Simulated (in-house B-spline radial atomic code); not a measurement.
Whole-atom quantities along the 5-electron series, configuration [He] 2s2 2p1. Breit and QED terms are first order and not part of the total energy; the density at the nucleus is averaged over the nuclear charge. Computed with a B-spline radial code for spherical atoms: Dirac-Hartree-Fock, average of the configuration, finite nuclei.

For ions that NIST doesn't list, the configuration is carried over from the isoelectronic series.

```csv
ion,Z,E/Z² (Eh),Σ<r²> (bohr²),n(0)/Z³ (bohr⁻³),Lamb diamagnetic shielding (ppm),repulsion over attraction,Breit energy (eV),vacuum polarisation (eV),Dirac less non-relativistic energy (Eh)
Rn81+,86,-1.5144,0.013038,5.0585,5317.59,0.0090888,355.29,-142.06,-1229.85
Fr82+,87,-1.5197,0.01264,5.2909,5420.02,0.0089632,369.53,-151.15,-1296.67
Ra83+,88,-1.5252,0.012257,5.526,5524.62,0.0088401,384.22,-160.78,-1366.49
Ac84+,89,-1.5308,0.011886,5.8155,5631.93,0.0087186,399.4,-171.1,-1439.75
Th85+,90,-1.5364,0.011528,6.0301,5740.89,0.0086003,415,-181.84,-1515.81
Pa86+,91,-1.5423,0.011182,6.3746,5853.48,0.0084827,431.19,-193.56,-1596.04
U87+,92,-1.5482,0.010848,6.5865,5967.34,0.0083687,447.78,-205.58,-1678.94
Np88+,93,-1.5544,0.010523,6.9921,6085.73,0.0082546,465.02,-218.89,-1766.76
Pu89+,94,-1.5606,0.01021,7.2321,6205.23,0.0081443,482.68,-232.46,-1857.27
Am90+,95,-1.567,0.0099067,7.5911,6328.82,0.0080346,500.98,-247.21,-1952.55
Cm91+,96,-1.5736,0.0096121,8.0576,6456.6,0.0079257,519.93,-263.2,-2052.72
Bk92+,97,-1.5804,0.0093272,8.4786,6587.07,0.0078191,539.43,-279.98,-2156.88
Cf93+,98,-1.5872,0.0090512,8.8987,6720.86,0.0077142,559.54,-297.74,-2265.51
Es94+,99,-1.5943,0.0087834,9.3671,6858.65,0.0076106,580.31,-316.75,-2379.17
Fm95+,100,-1.6016,0.0085239,9.8338,7000.07,0.0075087,601.72,-336.87,-2497.67
Md96+,101,-1.6091,0.008272,10.363,7146.03,0.0074079,623.86,-358.46,-2621.73
No97+,102,-1.6167,0.0080275,10.927,7296.42,0.0073083,646.72,-381.48,-2751.35
Lr98+,103,-1.6246,0.0077904,11.471,7450.73,0.0072104,670.27,-405.78,-2886.3
Rf99+,104,-1.6326,0.0075599,12.109,7610.63,0.0071132,694.66,-431.98,-3027.77
Db100+,105,-1.641,0.0073359,12.791,7775.73,0.0070172,719.85,-459.97,-3175.61
Sg101+,106,-1.6495,0.0071184,13.519,7946.3,0.0069222,745.88,-489.87,-3330.1
Bh102+,107,-1.6583,0.0069069,14.298,8122.66,0.0068283,772.79,-521.85,-3491.56
Hs103+,108,-1.6674,0.0067012,15.16,8305.55,0.0067351,800.65,-556.21,-3660.58
Mt104+,109,-1.6766,0.0065017,15.947,8492.97,0.006644,829.3,-592.22,-3836.04
Ds105+,110,-1.6861,0.0063075,16.832,8687.68,0.0065535,858.97,-630.97,-4019.79
Rg106+,111,-1.696,0.0061183,17.86,8890.76,0.0064632,889.77,-672.96,-4212.66
```

With what power of Z does the column «Dirac less non-relativistic energy (Eh)» change over this range?

A fit of the logarithm of its size against log Z from Z = 86 to 111 has slope 4.82. An unscreened hydrogenic electron would give 4 at low Z; screening and relativity both raise the apparent power.

Timing: 52 timed runs behind this took 0.02 to 0.67 s of wall time each (median 0.14 s), on one thread (processor not recorded).
